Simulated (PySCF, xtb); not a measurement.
Al(H)2(F)(OMe2) (C2H8AlFO), SMILES COC.[AlH2][F] (of its parts, which are bonded in the computed structure), neutral, multiplicity 1.

GFN2-xTB (xtb) at its own geometry gives an orbital gap of 6.85 eV and a dipole moment of 6.02 D.

Geometry: ωB97X-D3(BJ)/def2-SVP. The structure was generated by enumeration; whether it is a known compound was not checked.

**Question.** What does PySCF with PBE/def2-TZVP give? (The exact figures need the calculation; the answer reports its results.)

**Answer.** gap 5.70 eV (levels -6.23 and -0.53 eV), dipole 5.34 D.
